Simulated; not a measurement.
Species: SnOH, charge 1, singlet. SnOH+ (SMILES [OH+]=[Sn]).
Linear B3LYP-D3(BJ)/def2-TZVP geometry from the program, not confirmed as a minimum by frequencies (a bent form may lie lower):
```xyz
3

O      0.0000     0.0000    -1.5731
Sn     0.0000     0.0000     0.3024
H      0.0000     0.0000    -2.5373
```
Charge +1, spin multiplicity 1.

Total energies in def2-QZVPP, 10 correlated electrons, 10 frozen orbitals. Radicals and triplets start from unrestricted determinants; spin-orbit coupling is neglected. Cores are frozen in correlated methods (noble-gas shells, and filled d and f shells in the p block). Past Kr the def2 sets carry scalar-relativistic core potentials. Spin-orbit terms, left out, reach several kcal/mol for Br and I, and more for heavier atoms. The T1 diagnostic of HOSn+ ([OH+]=[Sn], singlet) is 0.021 in the CCSD(T) run and 0.023 in the CCSDT(Q) run.

| method | program | energy (Eh) | minus CCSDT(Q) (mEh) |
|---|---|---|---|
| HF | unnamed code | -288.61870 | 347.06 |
| MP2 | unnamed code | -288.94773 | 18.03 |
| CCSD | unnamed code | -288.95066 | 15.10 |
| CCSD(T) | unnamed code | -288.96471 | 1.05 |
| CCSDT(Q) | unnamed code | -288.96576 | 0.00 |

Rough core times of the program's runs on a shared machine: CCSD(T) 30 s, CCSDT(Q) 20 min.
